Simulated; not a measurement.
**Cl⁻ ··· C₂H₆O**

The pair of Cl⁻ (SMILES [Cl-], atom 1) and C₂H₆O (SMILES CCO, atoms 2–10), both closed shells, in one local arrangement (a lower one may exist), relaxed at PBE0-D4/def2-TZVPD:

| atom | x (Å) | y (Å) | z (Å) |
| --- | --- | --- | --- |
| Cl1 | 1.6894 | 2.4743 | 0.3343 |
| C2 | 0.3609 | -1.0196 | -0.1246 |
| C3 | -0.7613 | 0.0004 | -0.2192 |
| O4 | -0.8263 | 0.8360 | 0.8998 |
| H5 | 0.3787 | -1.6696 | -1.0078 |
| H6 | 0.2363 | -1.6434 | 0.7660 |
| H7 | 1.3163 | -0.4943 | -0.0519 |
| H8 | -1.7300 | -0.5119 | -0.3002 |
| H9 | -0.6263 | 0.5915 | -1.1380 |
| H10 | -0.0377 | 1.4367 | 0.8417 |

Basis: def2-TZVPPD, with def2-QZVPPD for the basis limit; cores frozen in the correlated methods. B3LYP uses VWN-RPA correlation. Extrapolation: Hartree–Fock as exp(−7.88 √X), correlation as X^−2.97. Interaction energies count from these two fragments, frozen as in the pair, with the counterpoise correction; negative means bound.

(1) What is the interaction energy by CCSD(T) at an estimated basis limit (MP2 extrapolated from triple and quadruple zeta, plus CCSD(T) − MP2 in triple zeta)? (To be estimated.)

(2) Which atoms make the shortest contact between the fragments?

T1 diagnostic: at most 0.010.

Answers

(1) The calculation gives: -18.40 kcal/mol. Hartree–Fock alone gives -13.11 kcal/mol at the basis limit. It counts from the two fragments frozen as in the pair.

The same quantity by other methods in triple zeta, and each one's difference from that estimate:
| method | E_int (kcal/mol) | difference |
| --- | --- | --- |
| PBE-D4 | -19.71 | -1.31 |
| revPBE-D4 | -19.63 | -1.23 |
| BLYP-D4 | -18.84 | -0.45 |
| r2SCAN-D4 | -19.26 | -0.86 |
| B97M-V | -18.24 | 0.15 |
| PBE0-D4 | -19.26 | -0.86 |
| B3LYP-D4 | -18.76 | -0.37 |
| HSE06-D4 | -19.22 | -0.82 |
| wB97X-V | -18.22 | 0.18 |
| wB97M-V | -18.22 | 0.17 |
| B2PLYP | -16.96 | 1.44 |
| HF | -13.05 | 5.34 |
| MP2 | -17.89 | 0.51 |
| CCSD | -16.63 | 1.77 |
| CCSD(T) | -17.42 | 0.97 |
Differences are method less estimate.

(2) Cl1 and H10, 2.08 Å apart.

Energy to bend the free fragments (PBE0-D4 minima) into their shapes in the pair, CCSD(T)/def2-TZVPPD: C₂H₆O 1.13 kcal/mol. This must be added to the interaction energy to get the binding energy from relaxed fragments.

Basis-set superposition shift (counterpoise-corrected less uncorrected): CCSD(T) 1.43; MP2 1.34; HF 0.08; PBE0-D4 0.12; wB97M-V 0.11 kcal/mol.

For scale, one of the runs: CCSD(T)/def2-TZVPPD, 267 basis functions, launched by `dft run in.yaml --threads 4 --pin off --events-out ev --progress --plain --max-ram 9574MiB`. Time: 40 s of wall clock on 4 CPU threads of an AMD EPYC 9R45; the host was shared. Peak host memory: 6.8 GiB.
